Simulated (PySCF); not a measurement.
Isomers of CH3BO2. Isolated molecules, 0 K electronic values unless said otherwise. One relaxed conformer stands for each flexible species; it need not be the lowest. Strings in code marks are SMILES.

Calculation: PBE-D3(BJ)/def2-TZVP // B3LYP-D3(BJ)/def2-TZVP (PySCF 2.14.0). All candidates: neutral, multiplicity 1. 

```json
{
  "HOMO–LUMO gap": "6.58 eV",
  "HOMO": "-7.37 eV",
  "LUMO": "-0.79 eV"
}
```

### Question
Which member has these values?
A) `B=C(O)O`
B) `COB=O`
C) `BOC=O` (B–O–C–O torsion 29°)
D) `BC(=O)O`

### Answer
B, `COB=O`. The others give `BC(=O)O`: 3.77 eV, -6.82 eV, -3.05 eV; `BOC=O` (B–O–C–O torsion 29°): 4.51 eV, -7.17 eV, -2.66 eV; `B=C(O)O`: 1.91 eV, -4.77 eV, -2.86 eV
